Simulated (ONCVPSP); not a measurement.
## Pu (Z = 94): one change to an ONCV potential, before and after

```
Element                 : plutonium
Generator               : ONCVPSP 4.0.1
Type                    : optimised norm-conserving Vanderbilt (ONCV)
Functional              : PBE
Relativity              : scalar-relativistic
Frozen core             : [Xe] 4f14 5d10
Valence charge          : 16
Reference configuration : 5f6 6s2 6p6 6d1 7s1
Partial waves           : 6s+7s: rc 2.05 bohr, ncon 3, nbas 7, qcut 5.8 1/bohr, 2 projectors; 6p: rc 2.65 bohr, ncon 3, nbas 7, qcut 4 1/bohr, 1 projector; 6d: rc 4.00 bohr, ncon 4, nbas 8, qcut 4.8 1/bohr, 2 projectors, debl 1.8 Ha; 5f: rc 1.25 bohr, ncon 4, nbas 8, qcut 9.5 1/bohr, 2 projectors, debl 1.1 Ha
Local potential         : polynomial inside 1.10 bohr (lpopt 5, dvloc0 6 Ha)
Core correction         : Teter function, fcfact 2.5, rcfact 1.8
```

Change: core correction Teter function, fcfact 6.9, rcfact 1.8.

Cutoffs: the cutoffs (Ha) at which the residual kinetic energy of the hardest occupied pseudo-wave falls to 1 and 0.1 mHa per electron; they do not see the model core or the augmentation charge, which bear on the density cutoff. Errors are all-electron minus pseudo energies relative to the spin-unpolarised reference configuration.

Question: How do hardness, ghosts and transferability respond?

Answer: The potential gets neither clearly harder nor softer (92 Ha and 168 Ha → 92 Ha and 168 Ha); both files keep a bound ghost (p, s); of the 3 tests that both files solve, the error grows in 3 and shrinks in 0 by more than 15 % and 0.3 meV (median size 11.9 → 19.8 meV). A model core, the more so a compact one, raises the density cutoff, which this test does not measure.

| quantity | base | changed |
| --- | --- | --- |
| cutoff, loose | 92 Ha | 92 Ha |
| cutoff, tight | 168 Ha | 168 Ha |
| bound ghosts | s, p | s, p |
| GHOST(+) flags under 300 eV | d at 109.1 eV | d at 109.1 eV |
| tests with a reliable result | 3 of 4 | 3 of 4 |
| error for 5f6 6s2 6p6 6d0 7s2, meV [ΔE -2.56 eV] | -2.4 | -5.4 |
| error for 5f6 6s2 6p6 6d0 7s1, meV [ΔE 3.77 eV] | -12 | -20 |
| error for 5f5 6s2 6p6 6d1 7s2, meV [ΔE -0.73 eV] | -48 | -62 |
| s: phases at 2.09 bohr within 0.05 rad from the reference energy up to (Ha; the scan ends near 5) | to the end of the scan | to the end of the scan |
| p: phases at 2.70 bohr within 0.05 rad from the reference energy up to (Ha; the scan ends near 5) | 0.7 | 0.7 |
| d: phases at 4.05 bohr within 0.05 rad from the reference energy up to (Ha; the scan ends near 5) | 3.8 | 3.8 |
| f: phases at 1.27 bohr within 0.05 rad from the reference energy up to (Ha; the scan ends near 5) | to the end of the scan | to the end of the scan |
| rms error of d²Exc/dni dnj with the model core, mHa | 1.86 | 3.99 |

 A true bound ghost makes a file unfit for plane-wave use even where its test errors are small: the radial tests pick states by their node count and pass the ghost by.

The phases are scanned on a grid, which can step over a narrow ghost, so a range of agreement may be shorter than given.

Two timed runs behind this took 7.8 s of wall time each, on one thread (processor not recorded).
